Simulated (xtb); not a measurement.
H₈NSi₃, charge +1, singlet, from a rough starting geometry (a state made from the parent by changing its charge); GFN2-xTB run with xtb.

Here is a job for xtb.
```
$ xtb mol.xyz --gfn 2 --chrg 1 --opt vtight --json

# file mol.xyz
12

Si    -1.58671994     0.96508143    -0.07586917
N     -0.19646090     0.10421209    -0.01121283
Si    -0.08470195    -1.78586664    -0.10513989
Si     1.43475492     0.94542483     0.15521321
H     -2.12712449     1.40212259    -1.37825308
H     -2.33875695     1.18080319     1.12562869
H      0.45292919    -2.02494744    -1.35259346
H     -1.50742446    -2.12230157     0.08162470
H      0.70760670    -2.12561829     1.04875124
H      1.86560309     0.60577234     1.48872759
H      1.04969335     2.34686777     0.01610388
H      2.27999105     0.42065717    -0.93077336
```

### Question
Predict the main parts of the log of this xtb run.

### Answer

```
   ID    Z sym.   atoms
    1   14 Si     1, 3, 4
    2    7 N      2
    3    1 H      5-12

           -------------------------------------------------
          |                Calculation Setup                |
           -------------------------------------------------

           -------------------------------------------------
          |                 G F N 2 - x T B                 |
           -------------------------------------------------

          ...................................................
          :                      SETUP                      :
          :.................................................:
          :  # basis functions                  42          :
          :  # atomic orbitals                  39          :
          :  # shells                           19          :
          :  # electrons                        24          :
          :  max. iterations                   250          :
          :  Hamiltonian                  GFN2-xTB          :
          :  restarted?                      false          :
          :  GBSA solvation                  false          :
          :  PC potential                    false          :
          :  electronic temp.          300.0000000     K    :
          :  accuracy                    1.0000000          :
          :  -> integral cutoff          0.2500000E+02      :
          :  -> integral neglect         0.1000000E-07      :
          :  -> SCF convergence          0.1000000E-05 Eh   :
          :  -> wf. convergence          0.1000000E-03 e    :
          :  Broyden damping             0.4000000          :
          :  net charge                          1          :
          :  unpaired electrons                  0          :
          ...................................................

 iter      E             dE          RMSdq      gap      omega  full diag
   1    -11.8090852 -0.118091E+02  0.116E+01    3.97       0.0  T
   2    -11.9511181 -0.142033E+00  0.847E+00    2.63       1.0  T
   3    -11.9549772 -0.385912E-02  0.418E+00    3.09       1.0  T
   4    -11.9556060 -0.628789E-03  0.191E+00    2.38       1.0  T
   5    -11.9604135 -0.480758E-02  0.464E-01    3.17       1.0  T
   6    -11.9621454 -0.173190E-02  0.393E-01    2.89       1.0  T
   7    -11.9622161 -0.706994E-04  0.193E-01    2.93       1.0  T
   8    -11.9622804 -0.642194E-04  0.572E-02    3.01       1.0  T
   9    -11.9622940 -0.136809E-04  0.252E-02    2.98       1.1  T
[...]
 * total energy  :   -11.8417625 Eh     change       -0.2239873E-05 Eh
 * total energy  :   -11.8417586 Eh     change        0.3903855E-05 Eh
 * total energy  :   -11.8417654 Eh     change       -0.6895397E-05 Eh
 * total energy  :   -11.8417658 Eh     change       -0.3822545E-06 Eh
 * total energy  :   -11.8417662 Eh     change       -0.3616238E-06 Eh
 * total energy  :   -11.8417665 Eh     change       -0.2978958E-06 Eh
 * total energy  :   -11.8417668 Eh     change       -0.3364264E-06 Eh
 * total energy  :   -11.8417673 Eh     change       -0.5158583E-06 Eh
 * total energy  :   -11.8417680 Eh     change       -0.7001308E-06 Eh
 * total energy  :   -11.8417684 Eh     change       -0.3658648E-06 Eh
 * total energy  :   -11.8417685 Eh     change       -0.1328504E-06 Eh
 * total energy  :   -11.8417686 Eh     change       -0.8527899E-07 Eh
   *** GEOMETRY OPTIMIZATION CONVERGED AFTER 78 ITERATIONS ***
         :: total energy             -11.841768624255 Eh    ::
[...]
     8   1 H        0.919    -0.050     4.104     3.169
     9   1 H        0.920    -0.033     3.704     3.010
    10   1 H        0.920    -0.035     3.741     3.025
    11   1 H        0.919    -0.050     4.104     3.168
    12   1 H        0.920    -0.033     3.703     3.010

 Mol. C6AA /au·bohr⁶  :       2781.677286
 Mol. C8AA /au·bohr⁸  :     123894.746612
 Mol. α(0) /au        :         97.827084

Wiberg/Mayer (AO) data.
largest (>0.10) Wiberg bond orders for each atom

 ---------------------------------------------------------------------------
     #   Z sym  total        # sym  WBO       # sym  WBO       # sym  WBO
 ---------------------------------------------------------------------------
     1  14 Si   3.507 --     2 N    1.607     6 H    0.891     5 H    0.891
     2   7 N    3.376 --     1 Si   1.607     3 Si   0.759     4 Si   0.759
     3  14 Si   3.470 --     9 H    0.897     7 H    0.896     8 H    0.889
                             2 N    0.759
     4  14 Si   3.470 --    12 H    0.897    10 H    0.896    11 H    0.889
                             2 N    0.759
     5   1 H    0.999 --     1 Si   0.891
     6   1 H    0.999 --     1 Si   0.891
     7   1 H    0.999 --     3 Si   0.896
     8   1 H    0.997 --     3 Si   0.889
     9   1 H    0.999 --     3 Si   0.897
    10   1 H    0.999 --     4 Si   0.896
    11   1 H    0.997 --     4 Si   0.889
    12   1 H    0.999 --     4 Si   0.897
 ---------------------------------------------------------------------------

Topologies differ in total number of bonds
Writing topology from bond orders to xtbtopo.mol

molecular dipole:
                 x           y           z       tot (Debye)
 q only:       -0.875       0.488      -0.029
   full:       -1.452       0.821      -0.054       4.242
molecular quadrupole (traceless):
                xx          xy          yy          xz          yz          zz
 q only:        5.688      -2.889       2.476       1.454       1.349      -8.164
  q+dip:        7.714      -6.107       0.696       1.206       0.626      -8.410
   full:        6.675      -4.628       1.386       1.285       0.934      -8.060

optimized geometry written to: xtbopt.xyz

           -------------------------------------------------
          | TOTAL ENERGY              -11.841768624255 Eh   |
          | GRADIENT NORM               0.000033252617 Eh/α |
          | HOMO-LUMO GAP               3.270042665398 eV   |
           -------------------------------------------------
```
